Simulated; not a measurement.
`C[O][Zn][F]` + HCl → `C[O][Zn][Cl]` + H–F  (ligand exchange at a Zn–F bond)

Calculated with an electronic-structure code (gas phase, PBE0-D4/def2-TZVP geometries, no zero-point term in ΔE). CCSD(T)/CBS adds triple-zeta CCSD(T) − MP2 to the extrapolated MP2 energy (def2 sets, frozen cores). This one scheme is used for every species. Functionals use def2-TZVPP. B3LYP here is the variant with VWN-RPA as its local correlation; programs differ in this. HSE06 is defined as in plane-wave codes. Scalar relativity is left out up to krypton. One conformer a species, not always the lowest.

```csv
level,ΔE (kcal/mol),difference from CCSD(T)/CBS
LDA (SPW92),-14.9,1.2
PBE-D4,-14.2,1.9
BLYP-D4,-12.4,3.7
r2SCAN-D4,-14.7,1.4
PBE0-D4,-16.5,-0.4
B3LYP-D4,-14.4,1.7
r2SCANh-D4,-15.6,0.5
r2SCAN0-D4,-16.7,-0.6
HSE06-D4,-16.6,-0.5
BHLYP-D4,-16.4,-0.3
CAM-B3LYP-D4,-13.9,2.2
ωB97X-V,-14.5,1.6
ωB97M-V,-15.3,0.8
B2PLYP,-14.3,1.8
PBE,-13.8,2.3
revPBE,-13.5,2.6
BLYP,-11.6,4.5
PBE0,-16.1,0.0
B3LYP,-13.8,2.3
r2SCANh,-15.4,0.7
r2SCAN0,-16.6,-0.5
HSE06,-16.2,-0.1
BHLYP,-15.7,0.4
CAM-B3LYP,-13.5,2.6
LC-ωPBE,-14.1,2.0
HF/def2-SVP,-16.5,-0.4
MP2/def2-SVP,-13.0,3.1
CCSD/def2-SVP,-12.4,3.7
CCSD(T)/def2-SVP,-12.4,3.7
HF/def2-TZVPP,-17.4,-1.3
MP2/def2-TZVPP,-15.9,0.2
SCS-MP2/def2-TZVPP,-14.7,1.4
CCSD/def2-TZVPP,-15.2,0.9
CCSD(T)/def2-TZVPP,-15.1,1.0
HF/def2-QZVPP,-16.6,-0.5
MP2/def2-QZVPP,-16.2,-0.1
SCS-MP2/def2-QZVPP,-15.0,1.1
HF/CBS(def2),-16.5,-0.4
MP2/CBS(def2),-16.8,-0.7
CCSD/CBS(def2),-16.2,-0.1
CCSD(T)/CBS,-16.1,0
```

Largest T1 diagnostic among the species: 0.017.

From PBE to PBE0 (25 % exact exchange), in def2-TZVPP and without D4, ΔE moves by −2.4 kcal/mol. Leaving LDA and LC-ωPBE aside and taking each functional with its dispersion term where it has one, the values, not all of them listed here, spread over 4.5 kcal/mol, from PBE-QIDH to BLYP-D4. LDA lies −1.1 kcal/mol from PBE without D4. In def2-TZVPP, CCSD(T) changes the Hartree–Fock value by +2.2 kcal/mol (the triples alone add +0.1 kcal/mol) and MP2 by +1.5 kcal/mol.

Wall times of runs on species here (2 to 7 atoms): CCSD(T)/def2-SVP single point (2 runs), 0.1 to 0.15 s each on 2 threads; CCSD(T)/def2-QZVPP single point (2 runs), 0.75 to 0.95 s each on 2 threads; PBE0-D4/def2-TZVP vibrational analysis (3 runs), 1.2 to 68 s each on 2 to 4 threads; r2SCAN-D4/def2-TZVPP single point (4 runs), 0.5 to 43 s each on 2 to 4 threads; B97M-V/def2-TZVPP single point (4 runs), 0.45 to 49 s each on 2 to 4 threads; LC-wPBE/def2-TZVPP single point (2 runs), 1.6 to 35 s each on 2 to 4 threads. The processor was AMD EPYC 7R43 (where recorded). Some hosts were shared, so the times are rough. The program was a development build.
